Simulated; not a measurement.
One change: `S[SiH2]C1=CC1` becomes `OC1=CC1`.

PBE0-D4/def2-TZVP geometries, multiplicity 1. Each molecule was computed in one conformer, which needn't be the lowest.

| property | `S[SiH2]C1=CC1` |
| --- | --- |
| HOMO–LUMO gap (ωB97M-V/def2-TZVPP) / eV | 10.59 |
| HOMO energy (PBE0/def2-TZVPP) / eV | -7.33 |
| LUMO energy (ωB97M-V/def2-TZVPP) / eV | 1.08 |
| HOMO–LUMO gap (B3LYP/def2-TZVPP) / eV | 5.97 |
| HOMO–LUMO gap (PBE0/def2-TZVPP) / eV | 6.39 |
| HOMO energy (B3LYP/def2-TZVPP) / eV | -7.10 |

(1) What does the change do to each property? (Estimate.)

## Answers

(1) The program gave:
| property | `OC1=CC1` | shift |
| --- | --- | --- |
| HOMO–LUMO gap (ωB97M-V/def2-TZVPP) / eV | 11.03 | 0.44 |
| HOMO energy (PBE0/def2-TZVPP) / eV | -6.52 | 0.81 |
| LUMO energy (ωB97M-V/def2-TZVPP) / eV | 2.28 | 1.20 |
| HOMO–LUMO gap (B3LYP/def2-TZVPP) / eV | 6.75 | 0.78 |
| HOMO–LUMO gap (PBE0/def2-TZVPP) / eV | 7.36 | 0.97 |
| HOMO energy (B3LYP/def2-TZVPP) / eV | -6.32 | 0.78 |

With PBE0 the HOMO rises by 0.81 eV and the LUMO rises by 1.78 eV, so the gap widens by about 0.97 eV. PBE moves the HOMO by 0.84 eV and ωB97M-V by 0.76 eV.

B3LYP here is the variant with VWN-RPA as its local correlation; programs differ in this.

Positive LUMOs are unbound, so they and the gaps depend on the basis.

Wall times of runs on species here (8 to 11 atoms): PBE0-D4/def2-TZVPP single point (2 runs), 1.1 to 1.8 s each on 2 to 4 threads; PBE0-D4/def2-TZVP vibrational analysis, 63 s on 2 threads. They ran on AMD EPYC 9R45 or Arm Neoverse V2. The hosts were shared, so the times are rough. The program was a development build.
